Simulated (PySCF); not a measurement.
Core-level binding energies of [Cu(C2H4)3]+

Species: [Cu(C2H4)3]+, C6H12Cu (charge +1 and singlet state).
Structure used (PBE0-D3(BJ)/def2-SVP), in Å, numbered top down from 1:
```xyz
19
C6H12Cu angstrom
Cu    -0.0032    0.0000    0.0128
C      2.1242    0.5670   -0.0145
C      2.0505   -0.7885    0.0657
H      2.2585    1.0694   -0.9779
H      2.2550    1.1803    0.8827
H      2.1173   -1.3020    1.0304
H      2.1269   -1.4127   -0.8302
C     -0.3461    2.1733   -0.0426
C     -1.5576    1.5557   -0.0550
H      0.0918    2.5399    0.8916
H      0.1303    2.5027   -0.9715
H     -2.0878    1.3708   -0.9948
H     -2.1271    1.4095    0.8684
C     -0.5754   -2.1256    0.0395
C     -1.7155   -1.3844    0.0326
H     -0.1587   -2.5293   -0.8889
H     -0.1557   -2.5093    0.9749
H     -2.2434   -1.1503    0.9627
H     -2.2466   -1.1731   -0.9009
```

Theory: delta-SCF UKS SCAN, pcX-2 on the ionised atom (unc-x2c-TZVPall on a metal), pcseg-1 elsewhere, spin-free X2C in PySCF. Vertical ΔSCF values, vacuum level as zero.

**Question.** What binding energy does each computed site have?

**Answer.** 
| atom(s) | bonded to | level | binding energy (eV) | count |
| --- | --- | --- | --- | --- |
| C2 (×6) | C, 2 H and Cu | C 1s | 295.28 | 6 |

**Question.** Which photon energy gives electrons from C 1s of C2 (×6) a kinetic energy of 150 eV, and what is their de Broglie wavelength?

**Answer.** hν = 295.28 + 150 = 445.28 eV, recoil neglected; λ = 12.264 Å/√(E/eV) = 1.00 Å.

Atoms equivalent by their bonding share one computed value, that of the first of them. Not every level is listed. No level of copper is listed. The species carries charge +1, so core ionisation leaves charge +2. Geometry: PBE0-D3(BJ)/def2-SVP; no solvent, vibrations or thermal averaging. Metal 2p energies of this one-determinant scheme are less reliable than its 1s energies.

Time: 84 s; peak memory 0.86 GiB. Hardware: one thread, Intel Xeon at 2.50 GHz (x86_64), on a shared host.
